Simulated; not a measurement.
The multiplicity was assumed; other spin states weren't computed. def2 core potentials replace the inner electrons of Ta.

Species: Ta@Si16+ (charge 1, multiplicity 1).

Problem. Predict the charge on the central atom (Mulliken), LUMO and HOMO–LUMO gap from the program with PBE0-D3(BJ)/def2-SVPD // PBE-D3(BJ)/def2-SVP.

Solution. 
```
Property                                 Result
-------------------------------------  --------
charge on the central atom (Mulliken)   -3.80 e
LUMO                                   -6.53 eV
HOMO–LUMO gap                           3.75 eV
```
